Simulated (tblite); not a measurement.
Compound: C₃H₈OSSi₂.
Numbering: `[S:1]=[C:2]1[CH2:3][SiH2:4][CH2:5][SiH2:6][O:7]1` (hydrogens: H8, H9 on C3; H10, H11 on Si4; H12, H13 on C5; H14, H15 on Si6)

Geometry (GFN2-xTB, Å), atoms numbered from 1 in this order:
```xyz
15
C3H8OSSi2 angstrom
S     -1.830   -2.259    1.435
C     -0.847   -1.450    0.418
C     -1.343   -0.507   -0.601
Si    -0.823    1.272   -0.084
C      1.062    1.185    0.197
Si     1.693   -0.608    0.051
O      0.467   -1.589    0.535
H     -2.422   -0.600   -0.695
H     -0.878   -0.726   -1.563
H     -1.538    1.631    1.141
H     -1.170    2.162   -1.196
H      1.297    1.572    1.187
H      1.585    1.831   -0.505
H      2.727   -0.983    1.001
H      2.014   -0.922   -1.342
```

Computed with GFN2-xTB (tblite): harmonic, unscaled wavenumbers at the GFN2-xTB geometry, gas phase. The method is semi-empirical: single wavenumbers can be off by several per cent or more. Modes of hydrogen on silicon can be 10 to 20 % off. One conformer, not necessarily the lowest.

Harmonic wavenumbers (cm⁻¹): 42.0, 81.8, 122.2, 251.1, 283.2, 306.4, 405.3, 452.9, 472.9, 517.6, 553.3, 597.1, 632.4, 658.4, 684.3, 705.5, 715.3, 756.2, 766.1, 776.1, 795.2, 812.6, 901.3, 997.0, 1062.7, 1120.3, 1145.0, 1218.2, 1270.8, 1439.0, 1453.7, 2250.6, 2255.7, 2278.6, 2360.9, 2958.6, 2990.2, 3012.0, 3030.6.

A = 2175, B = 1225, C = 873.8 MHz; mass 147.983 u (most abundant isotopes); point group C1, symmetry number 1.

**Question.** Zero-point energy?

**Answer.** ½Σν̃ = 21567 cm⁻¹ = 61.66 kcal/mol.

**Question.** Entropy at 400 K, 1 bar (ideal gas, RRHO, classical rotation)?

**Answer.** Translation 42.37, rotation 30.19, vibration 33.72: S = 106.3 cal/(mol K).

**Question.** And Cp and H(400 K) − H(0)?

**Answer.** Cp = 45.17 cal/(mol K), of which vibrations give 37.23 (their classical limit is 39 R = 77.5); H(400 K) − H(0) = 10.48 kcal/mol without the zero-point energy, 7.30 from vibrations.

**Question.** What must be added to the electronic energy to get the Gibbs energy at 400 K and 1 bar?

**Answer.** ZPE + [H(400 K) − H(0)] − T·S = 61.66 + 10.48 − 42.51 = 29.63 kcal/mol.

**Question.** Blend soft modes into free rotors: weight 1/[1 + (100 cm⁻¹/ν̃)⁴] for the oscillator and the rest for a rotor with moment μB/(μ + B), μ = h/(8π²ν), B = 10⁻⁴⁴ kg m². What vibrational entropy results?

**Answer.** 31.09 cal/(mol K) in place of 33.72, which changes −T·S at 400 K by +1.05 kcal/mol.

**Question.** How do the functions run with temperature in this model?

**Answer.** 
| T (K) | S (cal/(mol K)) | Cp (cal/(mol K)) | H − H(0) (kcal/mol) | G − H(0) (kcal/mol) | ln q(vib) |
| --- | --- | --- | --- | --- | --- |
| 100 | 68.1 | 15.6 | 1.17 | -5.64 | 1.41 |
| 200 | 81.9 | 25.9 | 3.22 | -13.16 | 3.37 |
| 300 | 94.5 | 36.7 | 6.37 | -21.99 | 5.52 |
| 500 | 117.1 | 51.6 | 15.33 | -43.21 | 10.09 |
| 800 | 144.3 | 63.9 | 32.85 | -82.60 | 16.67 |
| 1000 | 159.1 | 68.9 | 46.16 | -112.98 | 20.68 |

q(vib) and H(0) count from the zero-point level.

Hindered rotation and anharmonicity are outside this model. Other conformers, if any are populated, would add a mixing term that is left out. The structure is chiral; the term R ln 2 for an equal mix with its mirror image is left out.

Hardware: an Arm Neoverse N1 with one thread, no GPU, on a shared host. Cost: 1.1 s wall. The figure is for the frequency step alone.
